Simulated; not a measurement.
`CC[SiH]1[AlH][SiH2]1` + `[OH][GeH]` → `C[O][GeH]` + `C[SiH]1[AlH][SiH2]1`  (substitution at a C–C bond)

Gas-phase electronic energies from the program, PBE0-D4/def2-TZVP geometries. CCSD(T)/CBS adds triple-zeta CCSD(T) − MP2 to the extrapolated MP2 energy (def2 sets, frozen cores). Functionals use def2-TZVPP. B3LYP here is the variant with VWN-RPA as its local correlation; programs differ in this. HSE06 is defined as in plane-wave codes. For Ge outer-core shells are correlated without core-valence functions, which leaves a few kJ/mol of doubt a bond. Scalar relativity is left out up to krypton. One conformer a species, not always the lowest.

```csv
level,ΔE (kcal/mol),difference from CCSD(T)/CBS
LDA (SPW92),8.8,-1.5
revPBE-D4,9.1,-1.2
r2SCAN-D4,9.1,-1.2
B3LYP-D4,7.9,-2.4
HSE06-D4,9.6,-0.7
BHLYP-D4,8.2,-2.1
B2PLYP,8.7,-1.6
BLYP,6.9,-3.4
PBE0,9.3,-1.0
r2SCANh,9.2,-1.1
CAM-B3LYP,7.8,-2.5
MP2/def2-SVP,10.1,-0.2
CCSD/def2-SVP,8.6,-1.7
CCSD(T)/def2-TZVPP,9.9,-0.4
MP2/def2-QZVPP,11.4,1.1
CCSD/CBS(def2),10.2,-0.1
CCSD(T)/CBS,10.3,0
```

Largest T1 diagnostic among the species: 0.016.

From BLYP to BHLYP (50 % exact exchange), in def2-TZVPP and without D4, ΔE moves by +1.0 kcal/mol. In def2-TZVPP, CCSD(T) changes the Hartree–Fock value by +2.5 kcal/mol (the triples alone add +0.1 kcal/mol) and MP2 changes it by +3.7 kcal/mol.

CCSD(T)/CBS has its own doubt, a few kJ/mol and more with outer-core shells, so smaller differences from it don't rank the levels.

Wall times of runs on species here (4 to 14 atoms): CCSD(T)/def2-QZVPP single point, 2 s on one NVIDIA H100 GPU, with 2 threads; CCSD(T)/def2-TZVPP single point (4 runs), 5.5 s to 15 min each on 2 to 4 threads. They ran on AMD EPYC 7R13 or Arm Neoverse V2 (where recorded). Some hosts and some GPUs were shared, and the program was a development build.
